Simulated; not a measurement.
All-electron atom: Lr3+ in [Hg] 5f14 6p5 6d1 (not the ground configuration). All-electron calculation, scalar-relativistic Kohn-Sham, PBEsol, spin-polarised, spherical densities, finite nucleus; open shells are filled with parallel spins first (spin-orbit coupling, left out, can overturn this in heavy ions); Fermi nuclear charge, rms radius 5.95 fm (estimated from 0.836 A^(1/3) + 0.57 fm). Program: a radial shooting solver on a logarithmic mesh with Libxc functionals.

Local quantities along the radius. ELF = 1/(1 + alpha^2) is the electron localisation function; alpha = (tau - tau_W)/tau_unif compares the Pauli kinetic energy density with that of the uniform gas (summed over spins); 4 pi r^2 rho is in e/bohr; -r V(r) is the screened charge that the Kohn-Sham potential of spin up presents (atomic units). tau is taken from the large components.

r (bohr)     ELF    alpha  4 pi r^2 rho  -r V(r)
0.0005691  1.000  0.01409         21.05    102.6
0.0006625  1.000  0.01517         25.35    102.5
0.0007712  1.000  0.01645         30.40    102.4
0.0008979  1.000  0.01798         36.30    102.3
0.001045   1.000  0.01982         43.11    102.2
0.001217   1.000  0.02206         50.92    102.1
0.001417   0.999  0.02484         59.76    101.9
0.001649   0.999  0.02832         69.62    101.7
0.00192    0.999  0.03275         80.42    101.5
0.002235   0.999  0.03851         92.00    101.2
0.002623   0.998  0.04658         104.7    100.9
0.003053   0.997  0.05703         116.9    100.6
0.003555   0.995  0.07149         128.5    100.2
0.004138   0.992  0.09201         138.9    99.78
0.004817   0.985   0.1219         147.4    99.28
0.005608   0.973   0.1665         153.0    98.71
0.006529   0.948   0.2346         155.4    98.06
0.007601   0.897   0.3396         154.1    97.32
0.008849   0.800   0.5002         149.6    96.48
0.0103     0.651   0.7329         143.2    95.54
0.01199    0.487    1.027         137.0    94.47
0.01396    0.371    1.301         133.6    93.26
0.01625    0.335    1.408         135.9    91.92
0.01892    0.380    1.276         145.7    90.42
0.02203    0.494    1.012         162.4    88.76
0.02564    0.628   0.7698         182.8    86.92
0.02985    0.721   0.6220         200.8    84.87
0.03475    0.750   0.5777         209.6    82.61
0.04046    0.706   0.6455         205.2    80.13
0.0471     0.579   0.8534         189.9    77.42
0.05483    0.419    1.178         172.9    74.48
0.06434    0.349    1.366         166.2    71.14
0.07491    0.428    1.156         176.4    67.77
0.0872     0.587   0.8381         195.6    64.19
0.1015     0.690   0.6699         206.3    60.40
0.1182     0.672   0.6984         194.7    56.44
0.1376     0.515   0.9698         165.2    52.33
0.1602     0.344    1.381         139.7    48.12
0.1865     0.368    1.312         136.4    43.88
0.2171     0.561   0.8855         149.9    39.64
0.2527     0.697   0.6598         155.2    35.47
0.2942     0.688   0.6730         135.0    31.46
0.3425     0.524   0.9532         98.28    27.66
0.3987     0.315    1.475         68.37    24.06
0.4642     0.333    1.414         57.40    20.73
0.5404     0.543   0.9168         57.69    17.63
0.6291     0.644   0.7440         55.94    14.73
0.7323     0.603   0.8110         47.65    12.14
0.8526     0.514   0.9725         36.65    9.937
0.9925     0.458    1.087         27.09    8.161
1.155      0.462    1.078         19.84    6.790
1.345      0.485    1.031         14.06    5.766
1.579      0.467    1.069         8.974    4.993
1.838      0.381    1.275         5.220    4.476
2.139      0.245    1.754         2.678    4.102
2.491      0.122    2.685         1.219    3.819
2.899      0.051    4.292        0.5018    3.611
3.375      0.021    6.838        0.1898    3.476
3.929      0.008    11.19       0.06509    3.404
4.574      0.002    20.57       0.01908    3.346
5.325      0.000    46.23      0.004390    3.256
6.2        0.000    133.3     0.0007309    3.156

On this mesh the ELF has minima near r = 0.016, 0.064, 0.16, 0.40 bohr, which separate the shells, and maxima near 0.035 (0.75), 0.10 (0.69), 0.25 (0.70), 0.63 (0.64), 1.3 (0.48).

Run time: the run behind this needed 0.41 s on one thread (processor not recorded).
